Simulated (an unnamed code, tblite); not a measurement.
Removing and adding an electron: [RuCp(C5H4F)]+ (C10H9FRu⁺). Total charge 1; doublet. Geometry: r2SCAN-D4/def2-SVP. The unnamed code, gas phase; energy differences of separate SCF runs; the oxidised species is a triplet (the singlet lies 0.27 eV higher at PBE0-D4/def2-TZVP); the reduced species is a singlet (the triplet lies 2.69 eV higher at PBE0-D4/def2-TZVP).

```tsv
atom	x (Å)	y (Å)	z (Å)
Ru1	-0.094	0.061	0.179
C2	-1.759	-0.838	-0.986
C3	-0.912	-0.073	-1.857
C4	-0.951	1.302	-1.444
C5	-1.791	1.383	-0.297
C6	-2.294	0.055	-0.016
H7	-1.948	-1.910	-1.050
H8	-0.340	-0.469	-2.697
H9	-0.422	2.131	-1.915
H10	-2.020	2.291	0.262
H11	-2.963	-0.221	0.801
C12	1.250	-0.078	1.987
F13	0.868	0.263	3.191
C14	1.049	-1.374	1.415
C15	1.592	-1.300	0.089
C16	2.049	0.046	-0.148
C17	1.799	0.830	1.028
H18	0.653	-2.250	1.928
H19	1.658	-2.133	-0.612
H20	2.522	0.411	-1.060
H21	2.056	1.874	1.203
```

In the def2 sets Ru takes a core potential; there is no spin–orbit coupling. The xTB rows come from tblite. The order of the spin states hangs on the level: the singlet lies 0.08 eV below the triplet at PBE-D4/def2-TZVP, but 0.20 eV above it at r2SCAN-D4/def2-TZVP. The singlet is doubtful at r2SCAN-D4/def2-TZVP (restricted singlet with a triplet 0.20 eV lower at the same geometry).

| level | −HOMO (eV) | vertical IE (eV) | −LUMO (eV) | vertical EA (eV) | HOMO–LUMO gap (eV) | IE − EA (eV) |
| --- | --- | --- | --- | --- | --- | --- |
| PBE-D4/def2-TZVP | 9.94 | 12.73 | 9.34 | 6.84 | 0.60 | 5.89 |
| r2SCAN-D4/def2-TZVP | 10.13 | 12.59 | 9.10 | 6.75 | 1.03 | 5.84 |
| PBE0-D4/def2-TZVP | 11.37 | 12.71 | 8.18 | 6.85 | 3.19 | 5.86 |

Q: Estimate the rows for GFN1-xTB, GFN2-xTB.

A: 
| level | −HOMO (eV) | vertical IE (eV) | −LUMO (eV) | vertical EA (eV) | HOMO–LUMO gap (eV) | IE − EA (eV) |
| --- | --- | --- | --- | --- | --- | --- |
| GFN1-xTB | – | 18.73 | – | 12.74 | – | 6.00 |
| GFN2-xTB | – | 17.71 | – | 11.80 | – | 5.92 |

   HOMO and LUMO are the levels of the spin that leaves or enters (xTB has no such levels and no spin-polarisation term). Other spin states of the ions may lie lower, which would lower the ionisation energy or raise the affinity. Raw xTB energy differences between charge states are shifted by several eV; the methods need an empirical correction for them.

Wall time of the runs with 21 atoms in the input: PBE-D4/def2-TZVP single point in the unnamed code (3 runs), 8.5 to 37 s each on 4 threads; r2SCAN-D4/def2-TZVP single point in the unnamed code (3 runs), 13 to 63 s each on 4 threads; PBE0-D4/def2-TZVP single point in the unnamed code (3 runs), 16 to 85 s each on 4 threads. They ran on Intel Xeon Platinum 8488C. The times give a sense of scale, and aren't a controlled comparison. The hosts were shared, and the unnamed code was a development build.
